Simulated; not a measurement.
Q: These are the eigenvalues of the occupied orbitals of an atom or ion with whole-number occupations (eV). Method: scalar-relativistic Kohn-Sham, BLYP, spin-polarised, spherical densities, finite nucleus; Fermi nuclear charge, rms radius of each element as measured or else 0.836 A^(1/3) + 0.57 fm; computed with a radial shooting solver on a logarithmic mesh with Libxc functionals.

| orbital | eigenvalue |
|---|---|
| 1s down | -126628.1 |
| 1s up | -126628.1 |
| 2s up | -24941.91 |
| 2s down | -24941.86 |
| 2p up | -20712.54 |
| 2p down | -20712.49 |
| 3s up | -7225.518 |
| 3s down | -7224.201 |
| 3p up | -6058.207 |
| 3p down | -6056.797 |
| 3d up | -5096.126 |
| 3d down | -5095.027 |
| 4s up | -2690.613 |
| 4s down | -2688.650 |
| 4p up | -2301.953 |
| 4p down | -2300.134 |
| 4d up | -1931.184 |
| 4d down | -1929.391 |
| 4f up | -1551.464 |
| 4f down | -1549.415 |

Which element is it, and in what charge state? The configuration may be excited. Open shells, if any, are filled with parallel spins first.

A: Z = 95, americium, charge +36: Am36+ in [Kr] 4d10 4f13. The list shows which subshells hold electrons but not how many an open one holds; the 1s level, -4653.5 hartree, gives Z - s = 96.5 by -(Z - s)^2/2, which with screening and relativity narrows Z to a few neighbours, and the depths of the outer levels then fix element, charge and occupations together.

Run time: the calculation behind this took 0.3 s on one thread (processor not recorded).
